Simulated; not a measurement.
`NB1BC1` + HI → `IB1BC1` + NH₃ at 400 K and 1 bar (ligand exchange at a B–N bond).

Gas-phase electronic energies from the program, PBE0-D4/def2-TZVP geometries. CCSD(T)/CBS is the MP2 limit (def2-TZVPP, def2-QZVPP) plus CCSD(T) − MP2 in def2-TZVPP, frozen cores. This one scheme is used for every species. Elements past krypton have def2 core potentials. For I outer-core shells are correlated without core-valence functions, which leaves a few kJ/mol of doubt a bond. One conformer a species, not always the lowest. Close contacts that the SMILES don't draw, and that count in the energies: H···B 1.43 Å in `IB1BC1`.

| species | CCSD(T)/CBS energy (Eh) | H − E (kJ/mol) | S (J/(mol·K)) |
| --- | --- | --- | --- |
| `NB1BC1` | -145.31902 | 202.7 | 313.3 |
| HI | -298.03592 | 25.7 | 215.0 |
| `IB1BC1` | -386.83473 | 131.5 | 336.8 |
| NH₃ | -56.50880 | 104.2 | 203.1 |

H − E and S are ideal-gas, rigid-rotor, harmonic terms from PBE0-D4/def2-TZVP, for one conformer and one mirror image of each species. 1 Eh = 2625.50 kJ/mol, R = 8.31446 J/(mol·K).

By hand: ΔE, ΔH, ΔS and ΔG.

ΔE = (-386.83473) + (-56.50880) − (-145.31902) − (-298.03592) = 0.01141 Eh = 30.0 kJ/mol. Δ(H − E) = 131.5 + 104.2 − 202.7 − 25.7 = 7.3, so ΔH = 37.3 kJ/mol. ΔS = 336.8 + 203.1 − 313.3 − 215.0 = 11.6 J/(mol·K). ΔG = 37.3 − 400 × (11.6)/1000 = 32.7 kJ/mol.

By hand: the equilibrium constant, and the temperature at which ΔG would vanish if ΔH and ΔS stayed fixed.

log₁₀ K = −ΔG/(RT ln 10) = -4.3. ΔG = 0 at ΔH/ΔS = 3216 K, far beyond where these terms or the molecules hold.

The number of gas molecules stays the same, so ΔS is small and ΔH decides. A doubt of 5 kJ/mol in ΔE shifts log₁₀ K by 0.7 here. Other conformers and mirror images would add mixing entropy, several J/(mol·K) or more a flexible species. These are equilibria of isolated gas molecules and say nothing of rates. Largest T1 diagnostic: 0.013 (customary marks: 0.02 for closed shells, 0.045 for open ones).

Wall times of runs on species here (2 to 9 atoms): PBE0-D4/def2-TZVPP single point (4 runs), 0.35 to 2.7 s each; CCSD(T)/def2-QZVPP single point (2 runs), 2.6 to 10 s each; PBE0-D4/def2-TZVP relaxation (4 runs), 2 to 22 s each; MP2/def2-QZVPP single point (2 runs), 13 to 22 s each; CCSD(T)/def2-TZVPP single point (4 runs), 0.8 to 67 s each; PBE0-D4/def2-TZVP vibrational analysis (4 runs), 3.6 to 94 s each. They ran on 2 threads of various AMD EPYC and Arm Neoverse processors (where recorded). Some hosts were shared with other jobs. The program was a development build.
